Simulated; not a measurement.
HS, charge -1, singlet, geometry from GFN2-xTB (a state made from the parent by changing its charge) (a gas-phase anion, which may not be bound at this level), with bond 2-1 at 1.4 times its length; CASSCF(4,3)/cc-pVDZ.

The input:
Input:
```yaml
crystal:
  periodic: [false, false, false]
  atoms:
    - {symbol: S, position_ang: [-0.00000000, -0.00000000, -0.07864163]}
    - {symbol: H, position_ang: [0.00000000, 0.00000000, 1.79302912]}
basis:
  gaussian:
    orbitals: cc-pVDZ
hamiltonian:
  xc: hf
total_charge: -1
magnetization: {spin_polarized: false}
correlation: {active_space: {window: {electrons: 4, orbitals: 3}}}
```

It wrote (shortened):

```
Functional definition: HF
240 factors; integrals over basis functions are off by at most 1.9e-3 eV
mean field evaluation 1: about -10831.0502 eV, gradient 8.7e0 eV
mean field evaluation 2: about -10831.0749 eV, gradient 8.5e0 eV
mean field evaluation 4: about -10831.4924 eV, gradient 8.3e-1 eV
mean field evaluation 8: about -10831.5000 eV, gradient 2.8e-3 eV
mean field -10831.50004020 eV, -398.0502846228 hartree, gradient 2.2e-6 eV, S^2 0.000000; 0 other end points of the search recorded, 0 dependent functions left out
reference -10831.50004020 eV, -398.0502846228 hartree; 9, 9 occupied and 14, 14 virtual orbitals, 240 factors
state -10832.39864978 eV, -398.0833079157 hartree
Total energy: -10832.39864978 eV, -398.0833079157 hartree
```
